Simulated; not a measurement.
The bohrium ion Bh21+, 86 electrons, occupied as [Hg] 5f(5/2: 6, 7/2: 0) (not the ground configuration).

Method: Dirac Kohn-Sham, PBE, spin-unpolarised, spherical densities, finite nucleus; Fermi nuclear charge, rms radius 5.97 fm (estimated from 0.836 A^(1/3) + 0.57 fm); computed with a radial shooting solver on a logarithmic mesh with Libxc functionals.

Energy parts (hartree):
total: -41638.1622
kinetic: 56709.6370
electron-nucleus: -111230.4643
Hartree: 13503.0359
exchange-correlation: -620.3709

Orbitals (lengths in bohr, moments of r in powers of bohr):
| orbital | occ. | eigenvalue (hartree) | <r^2> |
|---|---|---|---|
| 1s1/2 | 2 | -6237.752 | 0.0001652 |
| 2s1/2 | 2 | -1254.021 | 0.002367 |
| 2p1/2 | 2 | -1219.469 | 0.001554 |
| 2p3/2 | 4 | -911.1288 | 0.002705 |
| 3s1/2 | 2 | -344.6183 | 0.01551 |
| 3p1/2 | 2 | -328.0083 | 0.01363 |
| 3p3/2 | 4 | -254.2217 | 0.01960 |
| 3d3/2 | 4 | -228.1847 | 0.01442 |
| 3d5/2 | 6 | -214.8660 | 0.01596 |
| 4s1/2 | 2 | -108.3465 | 0.06986 |
| 4p1/2 | 2 | -100.3687 | 0.06815 |
| 4p3/2 | 4 | -79.66255 | 0.09252 |
| 4d3/2 | 4 | -67.18814 | 0.08852 |
| 4d5/2 | 6 | -63.67815 | 0.09560 |
| 4f5/2 | 6 | -47.29908 | 0.08309 |
| 4f7/2 | 8 | -46.28241 | 0.08622 |
| 5s1/2 | 2 | -39.37917 | 0.2700 |
| 5p1/2 | 2 | -35.88281 | 0.2811 |
| 5p3/2 | 4 | -29.94261 | 0.3712 |
| 5d3/2 | 4 | -24.73562 | 0.4131 |
| 5d5/2 | 6 | -23.81535 | 0.4417 |
| 5f5/2 | 6 | -17.55337 | 0.5418 |
| 5f7/2 | 0 | -17.33690 | 0.5572 |
| 6s1/2 | 2 | -18.46091 | 0.9210 |

The highest occupied level is 5f5/2 at -477.65 eV. The density falls to 0.001 e/bohr^3 at r = 1.83 bohr. Summed over all electrons, <r^2> = 15.05 bohr^2, which gives a Langevin (diamagnetic) susceptibility term of -11.9 x 10^-6 cm^3/mol.

Timing: the run behind this took 0.15 s of wall time on one thread (processor not recorded).
